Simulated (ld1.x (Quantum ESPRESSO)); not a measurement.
Logarithmic derivatives: No (Z = 102), PAW

* Element: No (Z = 102)
* Generator: ld1.x (Quantum ESPRESSO) 7.5
* Type: PAW
* Functional: PBE
* Relativity: scalar-relativistic
* Frozen core: [Xe] 4f14 5d10 5f13
* Valence charge: 11
* Reference configuration: 6s2 6p6 6d0 7s0 7p0 (charge +3)
* Partial waves: 6s (bound): rcut 1.75, rcutus 2.20 bohr; 7s (bound, empty): rcut 1.75, rcutus 2.20 bohr; 6p (bound): rcut 2.50, rcutus 2.65 bohr; 7p (bound, empty): rcut 2.50, rcutus 2.65 bohr; 6d (bound, empty): rcut 2.05, rcutus 2.45 bohr; 6d channel at 0.6 Ry: rcut 2.05, rcutus 2.45 bohr
* Local potential: all-electron potential smoothed inside 1.65 bohr (lloc = -1)
* Core correction: Bessel-smoothed model core inside 2.10 bohr
* Augmentation charge: BESSEL, radius 1.35 bohr

The phase is arctan(r·u′/u) with u = r·R(r), unwrapped; energies in Ry, scanned from -9 to 5 Ry. A pole is an energy at which the radial function vanishes at the test radius. The pseudo phase is shifted by a multiple of π to meet the all-electron one at the reference energy, and phase errors are pseudo minus all-electron; the curves can meet again beyond the range given. Levels narrower than the energy grid can be missing from the lists of poles. n/a: not evaluated, since a narrow level or a reset projector energy made the automatic matching unsafe.

```tsv
channel	radius (bohr)	reference energy (Ry)	poles, all-electron	poles, pseudo	unbroken range about the reference energy with phases within 0.05 rad	phase error 1 Ry above the reference energy (rad)
s	2.91	-1.85	0.02	0.02, 4.19	n/a	n/a
p	2.91	-1.28	-3.90, 2.09	-5.23, -3.90, 1.39	-4.1 to -0.7	-0.061
d	2.91	-1.74	-1.05, 4.99	-1.05	the whole range	+0.000
```

The ghost test of this file was not conclusive. Its overlap operator is not positive definite in a basis up to 400 Ry (lowest eigenvalue p -0.20), so the file is unfit for use: the generalised eigenproblem breaks down once the basis is large enough, and its test numbers describe a broken file.

Phases in the s channel:

| E (Ry) | all-electron | pseudo |
| --- | --- | --- |
| -9.00 | 1.434 | 1.434 |
| -8.52 | 1.428 | 1.428 |
| -8.04 | 1.421 | 1.421 |
| -7.56 | 1.411 | 1.411 |
| -7.08 | 1.375 | 1.375 |
| -6.60 | -1.728 | -1.728 |
| -6.12 | -1.747 | -1.747 |
| -5.64 | -1.762 | -1.762 |
| -5.16 | -1.781 | -1.781 |
| -4.68 | -1.804 | -1.804 |
| -4.20 | -1.836 | -1.836 |
| -3.72 | -1.883 | -1.883 |
| -3.24 | -1.964 | -1.964 |
| -2.76 | -2.131 | -2.131 |
| -2.28 | -2.628 | -2.628 |
| -1.80 | -3.841 | -3.841 |
| -1.32 | -4.391 | -4.392 |
| -0.84 | -4.574 | -4.574 |
| -0.36 | -4.665 | -4.665 |
| 0.12 | -4.723 | -4.723 |
| 0.60 | -4.769 | -4.769 |
| 1.08 | -4.811 | -4.813 |
| 1.56 | -4.858 | -4.861 |
| 2.04 | -4.918 | -4.926 |
| 2.52 | -5.012 | -5.038 |
| 3.00 | -5.202 | -5.338 |
| 3.48 | -5.761 | -6.759 |
| 3.96 | -6.937 | -7.669 |
| 4.44 | -7.433 | -8.105 |
| 4.92 | -7.605 | -10.135 |

The calculation behind this took 2.5 s of wall time on one thread (processor not recorded).
